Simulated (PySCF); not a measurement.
Calculation: TPSSh-D3(BJ)/def2-TZVP // PBE-D3(BJ)/def2-SVP (PySCF). Isolated molecules, 0 K electronic values unless said otherwise. One relaxed conformer stands for a flexible species; it need not be the lowest. 

Reference species: [Zn(NH2)2] (neutral, multiplicity 1).

```json
{
 "HOMO–LUMO gap": "5.35 eV",
 "HOMO": "-6.09 eV"
}
```

Changed species: [Zn(N(CH3)2)2] (2 of 2 NH2 replaced by N(CH3)2; the reference has 0 of 2 NH2 replaced by N(CH3)2).

### Question
What does the change do to the HOMO–LUMO gap and HOMO?

### Answer
the HOMO–LUMO gap drops by 0.88 eV, to 4.47 eV; the HOMO rises by 1.05 eV, to -5.04 eV.
